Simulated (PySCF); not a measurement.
# Dipole response of Bk⁹⁰⁺ (berkelium, charge +90)

[He] 2s2 2p3, high-spin 4S determinant. Computed with PySCF 2.14 in an even-tempered Gaussian basis (18 s from 84 bohr⁻², ratio 2.2; 13 p from 110 bohr⁻², ratio 2.2; 5 d from 400 bohr⁻², ratio 2.4; 5 f from 600 bohr⁻², ratio 2.4; 4 g from 890 bohr⁻², ratio 2.4), with scalar relativity by spin-free X2C-1e. Coupled (time-dependent) response in atomic units; α is the mean over directions.

| method | mean α (bohr³) | C₆ (like pair) | S(−4) |
| --- | --- | --- | --- |
| UHF | 1.443e-05 | 4.810e-08 | 3.702e-10 |
| PBE0 | 1.439e-05 | 4.804e-08 | 3.663e-10 |

S(−4) is the Cauchy moment in α(ω) = α(0) + S(−4) ω² + …

α(iu) at PBE0:

| u (hartree) | α(iu) (bohr³) |
| --- | --- |
| 0 | 1.439e-05 |
| 30.0 | 1.407e-05 |
| 60.0 | 1.323e-05 |
| 120 | 1.098e-05 |
| 180 | 9.037e-06 |
| 240 | 7.656e-06 |
| 300 | 6.684e-06 |
| 450 | 5.162e-06 |
| 600 | 4.194e-06 |
| 900 | 2.901e-06 |
| 1500 | 1.538e-06 |

A single London oscillator, α(iu) = α/(1 + u²/ω²), gives C₆ = (3/4) ω α². Matching the computed C₆ needs ω = 4 × 4.804e-08 / (3 × 1.439e-05²) = 309 hartree.

For an ion, C₆ is the dispersion term alone; charge-induced terms of lower order in 1/R come first.

Spin-orbit coupling, which splits the p, d and f shells strongly at this Z, is absent. Spin-orbit coupling is strong in this species (close to jj coupling), so the high-spin LS determinant is a model state, not a physical level.
